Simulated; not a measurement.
Saddle point of CH₅AlCl₂O, closed shell (AlHCl₂ ([Cl][AlH][Cl]) + CH₄O ([CH3][OH]) → CH₃AlCl₂O ([CH3][O][Al]([Cl])[Cl]) + H₂; bonds formed: H2–H5; dative contacts that become bonds: Al1–O6; bonds broken: Al1–H2, H5–O6), PBE0-D4/def2-TZVP structure:

| atom | x (Å) | y (Å) | z (Å) |
| --- | --- | --- | --- |
| Al1 | -1.3710 | 0.3816 | -0.1878 |
| H2 | -1.5722 | -1.1047 | 0.7161 |
| Cl3 | -1.3684 | 0.0183 | -2.2495 |
| Cl4 | -2.5156 | 1.9434 | 0.5833 |
| H5 | -0.5637 | -0.8464 | 0.8170 |
| O6 | 0.2329 | 0.0846 | 0.5769 |
| C7 | 1.5337 | -0.0916 | 0.0360 |
| H8 | 1.9538 | 0.8872 | -0.2012 |
| H9 | 2.1645 | -0.5751 | 0.7826 |
| H10 | 1.5060 | -0.6975 | -0.8733 |

Energies are electronic, without zero-point energy. Barriers and step energies count from the start structure reached by relaxing down the imaginary mode; all methods use the PBE0-D4 structures, on which another method's saddle can fall below an end. Basis: def2-TZVPP, with def2-QZVPP for the basis limit; cores frozen in the correlated methods. B3LYP uses VWN-RPA correlation. Extrapolation: Hartree–Fock as exp(−7.88 √X), correlation as X^−2.97.

```json
{"method": "SPW92", "barrier (kJ/mol)": "57.7", "step energy (kJ/mol)": "11.8"}
{"method": "PBE-D4", "barrier (kJ/mol)": "69.5", "step energy (kJ/mol)": "-0.9"}
{"method": "BLYP-D4", "barrier (kJ/mol)": "77.1", "step energy (kJ/mol)": "-7.5"}
{"method": "r2SCAN-D4", "barrier (kJ/mol)": "?", "step energy (kJ/mol)": "-0.8"}
{"method": "B97M-V", "barrier (kJ/mol)": "92.3", "step energy (kJ/mol)": "11.9"}
{"method": "PBE0-D4", "barrier (kJ/mol)": "85.2", "step energy (kJ/mol)": "6.7"}
{"method": "B3LYP-D4", "barrier (kJ/mol)": "88.8", "step energy (kJ/mol)": "-0.5"}
{"method": "r2SCAN0-D4", "barrier (kJ/mol)": "89.1", "step energy (kJ/mol)": "5.1"}
{"method": "BHLYP-D4", "barrier (kJ/mol)": "107.5", "step energy (kJ/mol)": "7.9"}
{"method": "CAM-B3LYP-D4", "barrier (kJ/mol)": "93.2", "step energy (kJ/mol)": "4.6"}
{"method": "wB97X-V", "barrier (kJ/mol)": "97.5", "step energy (kJ/mol)": "7.1"}
{"method": "wB97M-V", "barrier (kJ/mol)": "?", "step energy (kJ/mol)": "5.4"}
{"method": "B2PLYP", "barrier (kJ/mol)": "90.4", "step energy (kJ/mol)": "-1.7"}
{"method": "PBE-QIDH", "barrier (kJ/mol)": "93.7", "step energy (kJ/mol)": "6.8"}
{"method": "RPA on PBE", "barrier (kJ/mol)": "96.0", "step energy (kJ/mol)": "4.4"}
{"method": "HF", "barrier (kJ/mol)": "?", "step energy (kJ/mol)": "12.3"}
{"method": "MP2", "barrier (kJ/mol)": "90.9", "step energy (kJ/mol)": "-1.3"}
{"method": "CCSD", "barrier (kJ/mol)": "105.0", "step energy (kJ/mol)": "6.2"}
{"method": "CCSD(T)", "barrier (kJ/mol)": "97.6", "step energy (kJ/mol)": "4.2"}
```

Task: Fill in the withheld barriers. (To be estimated.)

Result: Computed: wB97M-V 97.2; HF 140.0; r2SCAN-D4 76.4 kJ/mol. Each is the energy of the saddle less that of the start structure, by the same method.

For comparison, the barrier by CCSD(T) at an estimated basis limit (MP2 extrapolated from triple and quadruple zeta, plus CCSD(T) − MP2 in triple zeta) is 97.9 kJ/mol.

No T1 diagnostic of these runs exceeds 0.011.

The step is the kind of ligand exchange by which a precursor binds to a hydroxyl group, or is hydrolysed, in atomic layer deposition of oxides.

Labels in which every atom is bracketed show which atoms are joined, not bond orders.

For scale, one of the runs: CCSD(T)/def2-TZVPP, 258 basis functions, launched by `dft run in.yaml --threads 8 --pin off --events-out ev --progress --plain --max-ram 19148MiB`. Time: 110 s of wall clock on 8 CPU threads of an Arm Neoverse V1; the host was shared. Peak host memory: 5.6 GiB.
